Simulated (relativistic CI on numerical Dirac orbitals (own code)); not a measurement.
# Forbidden lines of Cf25+

These numbers are calculated, not measured: Dirac-Coulomb-Breit CI, orbitals from a KLI potential per configuration, a model potential for QED, unscaled Slater integrals (own radial code, finite nucleus).

Configurations in the expansion (outside the closed core [Kr] 4d10 4f14): 5s²5p⁶5d⁵, 5s²5p⁶5d⁴5f, 5s²5p⁵5d⁶, 5s²5p⁶5d⁴6s, 5s²5p⁶5d⁴5g, 5s5p⁶5d⁶, 5s²5p⁵5d⁵5f, 5s²5p⁶5d⁴6p, 5s²5p⁶5d³5f6s, 5s²5p⁵5d⁵5g, 5s5p⁶5d⁵5f, 5s²5p⁶5d³6s6p, 5s²5p⁶5d⁴6d, 5s²5p⁶5d⁴7s, 5s²5p⁶5d³6s², 5s²5p⁶5d²5f6s², 5s²5p⁶5d²5g6s², 5s²5p⁵5d³5f6s², 5p⁶5d⁷, 5p⁵5d⁸, 5p⁵5d⁷5f. Double excitations out of closed p, d and f shells are left out; levels of such configurations are missing from the list, as are those of other unlisted configurations, and high levels can miss mixing partners. These lack a partner that the ground configuration has and come out too high: 5s²5p⁵5d⁵5g.

```
λ vac (Å)                 Lower                  Upper  Type   A (s⁻¹)  log gf
   614.27   5s²5p⁶5d⁵ ⁶S5/2 [2]   5s²5p⁶5d⁵ ⁴P3/2 [18]    M1  2.44e+04   -5.26
   627.62   5s²5p⁶5d⁵ ²F7/2 [9]   5s²5p⁶5d⁵ ²G9/2 [25]    M1  1.20e+04   -5.15
   629.13   5s²5p⁶5d⁵ ⁴G7/2 [3]   5s²5p⁶5d⁵ ⁴F5/2 [21]    M1  1.97e+04   -5.15
   661.67   5s²5p⁶5d⁵ ⁴G7/2 [3]   5s²5p⁶5d⁵ ²H9/2 [19]    M1  8.74e+03   -5.24
   675.04  5s²5p⁶5d⁵ ⁴D7/2 [12]   5s²5p⁶5d⁵ ²F7/2 [29]    M1  2.59e+04   -4.85
   679.36  5s²5p⁶5d⁵ ⁶S5/2 [11]   5s²5p⁶5d⁵ ⁴P5/2 [28]    M1  9.40e+04   -4.41
   680.93  5s²5p⁶5d⁵ ²H11/2 [5]   5s²5p⁶5d⁵ ²H9/2 [19]    M1  1.01e+04   -5.15
   705.66  5s²5p⁶5d⁵ ⁴G9/2 [14]   5s²5p⁶5d⁵ ²F7/2 [29]    M1  2.98e+04   -4.75
   711.26   5s²5p⁶5d⁵ ⁶S5/2 [2]   5s²5p⁶5d⁵ ⁴D7/2 [12]    M1  9.95e+03   -5.22
   729.45   5s²5p⁶5d⁵ ²G9/2 [6]   5s²5p⁶5d⁵ ²H9/2 [19]    M1  3.04e+04   -4.61
   733.01   5s²5p⁶5d⁵ ⁴G7/2 [3]   5s²5p⁶5d⁵ ²F5/2 [17]    M1  1.37e+04   -5.18
   752.39   5s²5p⁶5d⁵ ⁴D3/2 [4]   5s²5p⁶5d⁵ ⁴P3/2 [18]    M1  3.60e+04   -4.91
   782.80   5s²5p⁶5d⁵ ⁴P5/2 [1]    5s²5p⁶5d⁵ ⁴D3/2 [4]    M1  3.99e+04   -4.83
   807.59   5s²5p⁶5d⁵ ⁶S5/2 [2]   5s²5p⁶5d⁵ ⁶S5/2 [11]    M1  7.00e+04   -4.39
   809.37   5s²5p⁶5d⁵ ⁴P5/2 [1]    5s²5p⁶5d⁵ ⁴G7/2 [3]    M1  1.69e+04   -4.88
   824.19   5s²5p⁶5d⁵ ⁴G7/2 [3]   5s²5p⁶5d⁵ ⁴G9/2 [14]    M1  1.46e+04   -4.83
   854.29  5s²5p⁶5d⁵ ²H11/2 [5]   5s²5p⁶5d⁵ ⁴G9/2 [14]    M1  9.39e+03   -4.99
   870.29   5s²5p⁶5d⁵ ⁴G7/2 [3]   5s²5p⁶5d⁵ ⁴D7/2 [12]    M1  1.49e+04   -4.87
   886.64  5s²5p⁶5d⁵ ²H11/2 [5]  5s²5p⁶5d⁵ ²I11/2 [13]    M1  2.39e+04   -4.47
   1021.9   5s²5p⁶5d⁵ ⁴P5/2 [1]    5s²5p⁶5d⁵ ⁶S5/2 [2]    M1  3.29e+04   -4.51
```

Terms are leading LS components. Brackets give the number of a level in order of energy, since labels repeat. The list gives strong lines, with weight on those to low levels, among the lowest 400 of 10734 levels, so that lines to higher ones, which can be the strongest, are missing. Levels whose partners in the same complex of configurations lie outside the list can be far off, and so can their lines. Rates are taken at the computed energies, electric ones in the length gauge.

At this charge energies of transitions that change n are usually good to better than 1 %, and those within a shell (Δn = 0) to a few per cent. Terms inside the open d or f shell come out 10 to 20 % too wide with unscaled integrals.

LS names give the leading component of a level, which can be under half, so a name can repeat, a term be missing and a line seem to break the LS rules.

Run time: the calculation behind this took 15 s of wall time on one thread of Intel Xeon Platinum 8488C (Sapphire Rapids). The host was shared, so the time is rough.
